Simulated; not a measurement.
The numbers below are computed, except where a source is named.
Valence configurations of Lv I (all share [Rn]). Code: a radial shooting solver on a logarithmic mesh with Libxc functionals. Model: Dirac Kohn-Sham, PBEsol, spin-unpolarised, spherical densities, point nucleus; open shells fill j = l - 1/2 first. Energies are relative to 5f14 6d10 7s2 7p4; eigenvalues in eV.

| valence | E (eV) | e(5f5/2) | e(5f7/2) | e(6d3/2) | e(6d5/2) | e(7p1/2) |
|---|---|---|---|---|---|---|
| 5f14 6d10 7s2 7p4 | 0.000 | -126.54 | -118.02 | -27.818 | -22.282 | -9.804 |
| 5f12 6d10 7s2 7p6 | 251.77 | -151.85 | -142.97 | -38.808 | -32.252 | -13.986 |
| 5f13 6d10 7s2 7p5 | 120.14 | -139.13 | -130.44 | -33.303 | -27.255 | -11.921 |
| 5f12.5 6d10 7s1.5 7p6 | 194.56 | -146.81 | -138.02 | -37.229 | -30.886 | -13.664 |
| 5f13 6d9.5 7s2 7p5.5 | 131.81 | -141.61 | -132.91 | -35.202 | -29.049 | -12.855 |
| 5f14 6d9 7s2 7p5 | 20.022 | -131.46 | -122.94 | -31.636 | -25.887 | -11.722 |
| 5f13 6d10 7s1.5 7p5.5 | 129.72 | -140.49 | -131.80 | -34.506 | -28.416 | -12.647 |
| 5f13.5 6d9.5 7s2 7p5 | 69.313 | -135.30 | -126.69 | -32.471 | -26.572 | -11.823 |
| 5f14 6d10 7p6 | 35.976 | -131.97 | -123.45 | -32.631 | -26.919 | -12.716 |
| 5f13.5 6d10 7s2 7p4.5 | 58.642 | -132.82 | -124.22 | -30.560 | -24.767 | -10.871 |

A standard periodic table (an extrapolation for this element) lists [Rn] 5f14 6d10 7s2 7p4 as the ground configuration; this level of theory agrees among the configurations tried. The energies are those of spherical spin-averaged densities, not of single terms.

Cost: 10 timed runs behind this took 0.31 to 0.33 s of wall time each (median 0.32 s), on one thread (processor not recorded).
